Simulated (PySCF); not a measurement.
CH7AlS, neutral, multiplicity 1. Atoms are numbered in the order given.

```xyz
10

Al    -0.7933    -0.8291     0.0000
H     -1.5943    -0.6795     1.3723
H     -1.5943    -0.6795    -1.3723
C      0.9273    -1.8016     0.0000
H      1.5403    -1.5845    -0.8925
H      0.7528    -2.8931     0.0000
H      1.5403    -1.5845     0.8925
S      0.1257     1.6284     0.0000
H      1.0466     1.4773     0.9814
H      1.0466     1.4773    -0.9814
```
Charge 0, spin multiplicity 1.

Coordinates come from a B3LYP-D3(BJ)/def2-SVP optimisation.

Method: PySCF 2.14.0 with IEF-PCM-B3LYP/def2-SVP.

The values are the electrostatic part of the solvation free energy, E(continuum) − E(gas) at the gas-phase geometry, in a cavity of scaled van der Waals radii (PySCF's table); cavitation and dispersion terms are not included. A continuum can't describe solvent molecules that bind to the metal. In vacuum the orbital gap is 6.86 eV. The dipole moment in vacuum is 3.75 D.

Computed values in water (ε = 78.36), 2-propanol (ε = 19.26), benzene (ε = 2.27):
```tsv
solvent	ε	ΔG(elec) (kcal/mol)	dipole (D)	gap (eV)
water	78.36	-8.1	4.80	7.66
2-propanol	19.26	-7.6	4.72	7.64
benzene	2.27	-3.7	4.20	7.33
```
